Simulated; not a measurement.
Excited configurations of neutral polonium: one electron is placed in a higher orbital outside [Hg] 6p3. The ground configuration is [Hg] 6p4. All-electron calculation, scalar-relativistic Kohn-Sham, SCAN, spin-unpolarised, spherical densities, finite nucleus; meta-GGA in the generalised Kohn-Sham scheme; Fermi nuclear charge, rms radius 5.5628 fm. Program: a radial shooting solver on a logarithmic mesh with Libxc functionals. Excitation = E - E(ground); binding = E(ion) - E, where the ion is the core of charge +1; n* = 1/sqrt(2 binding) in atomic units, and the quantum defect is n - n*.

| outer orbital | excitation (eV) | binding (eV) | n* | quantum defect | eigenvalue (eV) | <r> (bohr) |
|---|---|---|---|---|---|---|
| 5f | 8.529 | 0.859 | 3.981 | 1.019 | -0.386 | 18.30 |
| 6d | 7.600 | 1.787 | 2.759 | 3.241 | -0.613 | 8.250 |
| 6f | 8.798 | 0.589 | 4.805 | 1.195 | -0.325 | 31.08 |
| 7p | 7.285 | 2.103 | 2.544 | 4.456 | -1.143 | 9.008 |
| 7d | 8.289 | 1.098 | 3.520 | 3.480 | -0.563 | 16.60 |

Estimate the row for 7s.

Answer. excitation (eV) 5.930; binding (eV) 3.457; n* 1.984; quantum defect 5.016; eigenvalue (eV) -1.995; <r> (bohr) 6.211. The Delta-SCF ionisation energy is 9.387 eV (NIST Atomic Spectra Database: 8.418 eV, measured). Self-interaction in the functional shifts the binding energies and quantum defects, so they are the method's values and not measured ones. Spin polarisation and multiplet splitting are left out, so open shells lie too high by an amount that depends on their filling. Spin-orbit splitting is averaged out at the scalar-relativistic level.

Beside tabulated values, note that spin-unpolarised runs miss the spin-polarisation part of the exchange energy of open shells, and scalar-relativistic runs lack spin-orbit coupling.

Run times: 8 timed runs behind this took 0.15 to 0.53 s of wall time each (median 0.16 s), on one thread (processor not recorded).
